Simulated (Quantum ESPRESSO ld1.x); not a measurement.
Neutral uranium, configuration [Rn] 5f3 6d1 7s2. Method: scalar-relativistic Kohn-Sham, PW91, spin-unpolarised, spherical densities, point nucleus; computed with ld1.x of Quantum ESPRESSO 7.5.

Radial electron density D(r) = 4 pi r^2 rho(r):

```
   r/bohr * D(r) (the largest magnitude, 174, reaches the edge; | marks zero)
 0.002455 |                   *
 0.003435 |                           *
 0.004806 |                                  *
 0.006726 |                                        *
 0.009337 |                                         *
  0.01307 |                                      *
  0.01828 |                                    *
  0.02558 |                                          *
   0.0358 |                                                      *
   0.0497 |                                                      *
  0.06954 |                                             *
  0.09732 |                                                  *
   0.1362 |                                                   *
   0.1906 |                                  *
   0.2645 |                                     *
   0.3702 |                               *
    0.518 |              *
   0.7249 |           *
    1.014 |      *
    1.419 |   *
     1.97 | *
    2.757 |*
    3.858 *
    5.399 *
    7.555 *
    10.49 *
```

D(r) has 4 maxima, at r = 0.00855, 0.0423, 0.118, 0.291 bohr, and minima at 0.0173, 0.0747, 0.208 bohr, inside which lie 1.84, 10.84, 30.03 electrons.

The run behind this took 3.3 s of wall time on one thread (processor not recorded).
